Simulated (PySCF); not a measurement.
Orbital gap (eV) of eight silicon and germanium compounds: PBE beside PBE0, computed with PySCF for isolated molecules in the bases named; differences from unrounded values. The eight are the first of their class met in an unordered collection, after screening for sound electronic states; none was chosen by its value. Each molecule has one DFT geometry for both levels.

```json
[
 {"molecule": "C2H7NOSi2, SMILES N[Si@]1(O)C=C[SiH2]1", "basis": "def2-TZVP", "PBE0": "6.22", "PBE": "4.01", "difference": "-2.22"},
 {"molecule": "C2H9NSi3, SMILES [Si@H]1([SiH3])CN=C[SiH2]1", "basis": "def2-TZVP", "PBE0": "5.64", "PBE": "3.39", "difference": "-2.26"},
 {"molecule": "Si(F)(OH)(NH2)2 (FH5N2OSi), SMILES N[Si](N)(O)F", "basis": "def2-TZVP", "PBE0": "8.37", "PBE": "5.98", "difference": "-2.40"},
 {"molecule": "C2H6F2OSi, SMILES COC[SiH](F)F", "basis": "def2-TZVP", "PBE0": "8.46", "PBE": "5.88", "difference": "-2.58"},
 {"molecule": "C₃H₅FOSi, SMILES OC[Si@@H](F)C#C", "basis": "def2-TZVP", "PBE0": "6.92", "PBE": "4.47", "difference": "-2.45"},
 {"molecule": "CH8FN3Si, SMILES N[Si](N)(N)CF", "basis": "def2-TZVP", "PBE0": "7.92", "PBE": "5.64", "difference": "-2.28"},
 {"molecule": "Si(Cl)3(SMe) (CH3Cl3SSi), SMILES [Si](Cl)(Cl)(SC)Cl", "basis": "def2-TZVP", "PBE0": "6.92", "PBE": "4.72", "difference": "-2.20"},
 {"molecule": "C₂H₇FSi₂, SMILES C(=C/[SiH3])/[SiH2]F", "basis": "def2-TZVP", "PBE0": "6.81", "PBE": "4.76", "difference": "-2.06"}
]
```

PBE lies below PBE0 in 8 and above it in 0 of the eight; the mean signed difference is -2.31 and the largest -2.58 eV.
